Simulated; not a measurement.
`C=N[SiH2][TeH]` + `CN[SiH2]CCl` → `ClC[SiH2][TeH]` + `C=N[SiH2]NC`  (redistribution)

Gas-phase electronic energies from the program, PBE0-D4/def2-TZVP geometries. CBS: MP2 limit from def2 TZ/QZ plus the TZ coupled-cluster correction, frozen cores. Functionals use def2-TZVPP. Elements past krypton have def2 core potentials. For Te outer-core shells are correlated without core-valence functions, which leaves a few kJ/mol of doubt a bond. Each species was taken in one conformer, which may not be the lowest.

`C=N[SiH2][TeH]`:

Z-matrix (Å, degrees):
```
Si
N 1 1.736
Te 1 2.508 2 116.0
H 1 1.482 2 107.6 3 117.9
H 1 1.481 2 107.2 3 -122.5
C 2 1.256 1 127.0 3 0.2
H 3 1.658 1 91.3 2 -78.1
H 6 1.101 2 123.7 1 -0.0
H 6 1.096 2 120.0 1 -179.9
```

`CN[SiH2]CCl`:

Cartesian coordinates in Å:
```
C 0.673 1.720 -0.502
N -0.505 1.098 0.065
Si -0.941 -0.527 -0.229
C 0.255 -1.811 0.472
Cl 0.412 -1.576 2.238
H 0.529 2.799 -0.616
H 0.854 1.316 -1.502
H 1.582 1.559 0.090
H -0.788 1.499 0.946
H -2.269 -0.766 0.387
H -0.962 -0.756 -1.702
H 1.255 -1.723 0.045
H -0.095 -2.832 0.306
```

`ClC[SiH2][TeH]`:

```xyz
9

Cl    0.161    1.757   -1.972
C     0.448    0.232   -1.084
Si   -0.200    0.426    0.671
Te    0.186   -1.661    1.985
H    -0.061   -0.568   -1.621
H     1.520    0.031   -1.097
H     0.568    1.484    1.370
H    -1.642    0.764    0.624
H    -0.981   -2.465    1.124
```

`C=N[SiH2]NC`:

```xyz
13

C     0.862   -0.930    2.122
N     0.631    0.188    1.596
Si    0.967    0.523   -0.091
N    -0.415    0.953   -0.991
C    -1.471    0.021   -1.326
H     0.631   -1.110    3.179
H     1.300   -1.788    1.582
H     1.555   -0.705   -0.709
H     1.902    1.674   -0.115
H    -0.717    1.914   -0.965
H    -1.047   -0.979   -1.452
H    -2.252   -0.048   -0.559
H    -1.945    0.289   -2.274
```

```csv
level,ΔE (kJ/mol)
ωB97X-V,0.7
PBE,1.0
MP2/def2-TZVPP,-0.5
SCS-MP2/def2-TZVPP,-1.1
```

(1) What does CCSD(T)/CBS give? (An estimate is asked.)

Largest T1 diagnostic among the species: 0.013.

Answers

(1) The calculation gave: +0.1 kJ/mol. The listed levels differ from it by 0.6, 0.9, -0.6, -1.2 kJ/mol.

The D4 term adds +3.1 kJ/mol with B3LYP and +1.7 kJ/mol with PBE0; it sums over pairs of atoms, weighted by their polarisabilities, and B3LYP, whose exchange is more repulsive, gets the larger term.

B3LYP here is the variant with VWN-RPA as its local correlation; programs differ in this.

CCSD(T)/CBS has its own doubt, a few kJ/mol and more with outer-core shells, so smaller differences from it don't rank the levels.

Wall-clock times of runs on species here (9 to 13 atoms): PBE0-D4/def2-TZVPP single point (4 runs), 2.6 to 4.4 s each; wB97X-V/def2-TZVPP single point (4 runs), 7.5 to 11 s each; PBE0-D4/def2-TZVP relaxation (4 runs), 36 to 57 s each; CCSD(T)/def2-TZVPP single point (4 runs), 1.7 to 4.4 min each. They ran on 4 threads of various Arm Neoverse and Intel Xeon processors. The hosts were shared, so the times are rough. The program was a development build.
